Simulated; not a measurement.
Program: an electronic-structure code.

The input (input.yaml):

```yaml
crystal:
  periodic: [false, false, false]
  atoms:
    - { symbol: Sn, position_ang: [-0.429025, -0.393044, 0.128191] }
    - { symbol: C, position_ang: [-0.369622, -0.418889, 2.2736] }
    - { symbol: H, position_ang: [-1.369361, -0.588192, 2.675565] }
    - { symbol: H, position_ang: [0.287738, -1.218041, 2.614645] }
    - { symbol: H, position_ang: [0.006358, 0.535133, 2.640963] }
    - { symbol: Cl, position_ang: [1.807784, -0.077597, -0.608015] }
    - { symbol: H, position_ang: [-1.311815, 0.9165, -0.512259] }
    - { symbol: H, position_ang: [-0.924446, -1.877203, -0.54763] }
    - { symbol: H, position_ang: [2.62936, 2.515004, 1.166805] }
    - { symbol: H, position_ang: [2.69763, 3.097129, 1.630234] }
basis:
  gaussian: { orbitals: def2-SVP }
hamiltonian:
  xc: hf
neb:
  order_check: false
  images: 7
  f_tol: 0.05
  max_iterations: 8
  final_atoms:
    - { symbol: Sn, position: [0.65123704, 0.19442786, -0.98551658] }
    - { symbol: C, position: [-0.09591288, 0.32225171, 3.45525593] }
    - { symbol: H, position: [-1.02464888, 0.47346314, 2.90474219] }
    - { symbol: H, position: [0.27730492, -0.6855587, 3.27399586] }
    - { symbol: H, position: [-0.28497553, 0.45105722, 4.5203971] }
    - { symbol: Cl, position: [1.28523552, -0.04592495, -3.25194069] }
    - { symbol: H, position: [-0.85615183, 0.98128403, -0.99211928] }
    - { symbol: H, position: [0.55963328, -1.37843665, -0.34665183] }
    - { symbol: H, position: [1.86643117, 1.12654301, -0.24717277] }
    - { symbol: H, position: [0.6464482, 1.05169333, 3.13110906] }
  initial_path: idpp
```

Run as:

```bash
$ dft run input.yaml --threads 1 --pin off --max-ram 2048MiB --backend cpu --events-out ev --progress --plain --runs-dir out
```

Does this input run?

The input was rejected before any iteration.

```
Error: 10 input errors — fix all and re-run
  1. invalid value for `neb.final_atoms`: atom 0 takes position alone, and under basis.gaussian position_ang alone
  2. invalid value for `neb.final_atoms`: atom 1 takes position alone, and under basis.gaussian position_ang alone
  3. invalid value for `neb.final_atoms`: atom 2 takes position alone, and under basis.gaussian position_ang alone
  4. invalid value for `neb.final_atoms`: atom 3 takes position alone, and under basis.gaussian position_ang alone
  5. invalid value for `neb.final_atoms`: atom 4 takes position alone, and under basis.gaussian position_ang alone
  6. invalid value for `neb.final_atoms`: atom 5 takes position alone, and under basis.gaussian position_ang alone
  7. invalid value for `neb.final_atoms`: atom 6 takes position alone, and under basis.gaussian position_ang alone
  8. invalid value for `neb.final_atoms`: atom 7 takes position alone, and under basis.gaussian position_ang alone
  9. invalid value for `neb.final_atoms`: atom 8 takes position alone, and under basis.gaussian position_ang alone
 10. invalid value for `neb.final_atoms`: atom 9 takes position alone, and under basis.gaussian position_ang alone
```

Cost: the run behind this (10 atoms in its input) lasted 0.02 s of wall time on one thread of Arm Neoverse V2. The host was shared, and the program was a development build.
